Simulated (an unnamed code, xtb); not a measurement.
One start, two levels: C2H8Ge2 (intended: SMILES C=[CH][GeH2][GeH3]), force-field geometry of the drawing.

```xyz
12

C      0.6466    -1.9203     1.4919
C      0.7336    -0.9560     0.5770
Ge    -0.7835     0.1547     0.1743
Ge    -0.1778     1.7381    -1.5144
H      1.5092    -2.5410     1.7110
H     -0.2812    -2.0969     2.0267
H      1.6673    -0.7901     0.0496
H     -1.9487    -0.7294    -0.3386
H     -1.2266     0.9071     1.4549
H      0.9904     2.6168    -0.9990
H     -1.3983     2.6357    -1.8421
H      0.2688     0.9813    -2.7913
```
Charge 0, spin multiplicity 1.

With GFN2-xTB in xtb 6.7.1 the first stationary point (saddle of order 2, 66i, 27i cm⁻¹; Cs, probably held by the symmetry of the start) lies 0.185 eV below the start; after following the imaginary mode down by a further 0.043 eV, the intended bonds are there; point group C1.

Task: What does B3LYP (VWN5)/def2-TZVP, restricted (unnamed code) give from the same start?

Result: The same connectivity: the first stationary point (first-order saddle, 84i cm⁻¹; Cs, probably held by the symmetry of the start) lies 0.065 eV below the start; after following the imaginary mode down by a further 0.068 eV, the intended bonds are there; point group C1.
Bond lengths (Å): C1–C2 1.330, C1–H5 1.086, C1–H6 1.085, C2–Ge3 1.955, C2–H7 1.087, Ge3–Ge4 2.449, Ge3–H8 1.545, Ge3–H9 1.543, Ge4–H10 1.541, Ge4–H11 1.541, Ge4–H12 1.542; angles (°): C2–C1–H5 121.8, C2–C1–H6 122.3, H5–C1–H6 115.9, C1–C2–Ge3 123.9, C1–C2–H7 118.8, Ge3–C2–H7 117.3, C2–Ge3–Ge4 111.4, C2–Ge3–H8 109.7, C2–Ge3–H9 108.3, Ge4–Ge3–H8 108.7, Ge4–Ge3–H9 110.1, H8–Ge3–H9 108.6, Ge3–Ge4–H10 110.7, Ge3–Ge4–H11 110.8 (the first ones only).  Bonds are judged by distance (1.2 times the sum of covalent radii, 1.32 for bridging hydrogen, 1.5 where pieces are held stiffly; atoms across a flat four-ring of two O, N, S or halogen bridges, and doubly bridged s-block atoms, are not joined).
